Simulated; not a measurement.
Values are calculated unless marked as measured or tabulated.
Valence configurations of Am III (all share [Rn]). Code: a radial shooting solver on a logarithmic mesh with Libxc functionals. Model: scalar-relativistic Kohn-Sham, PBE, spin-unpolarised, spherical densities, point nucleus. Order these by energy: 5f4.5 7s2 7p0.5; 5f5 7s2; 5f6 7p1; 5f6 6d1; 5f7; 5f5 6d2; 5f6.5 6d0.5; 5f6.5 7p0.5; 5f6 7s0.5 7p0.5; 5f6 7s1.

Answer. From the lowest, in eV above it: 5f7 0.000; 5f6.5 6d0.5 1.741; 5f6 7s1 3.019; 5f6.5 7p0.5 3.647; 5f6 6d1 4.057; 5f6 7s0.5 7p0.5 5.742; 5f6 7p1 8.481; 5f5 7s2 9.903; 5f5 6d2 10.555; 5f4.5 7s2 7p0.5 18.113. NIST lists [Rn] 5f7 as the ground configuration; this level of theory agrees among the configurations tried. The energies are those of spherical spin-averaged densities, not of single terms.

Run times: 10 timed runs behind this needed 0.19 to 0.21 s of wall time each (median 0.2 s), on one thread (processor not recorded).
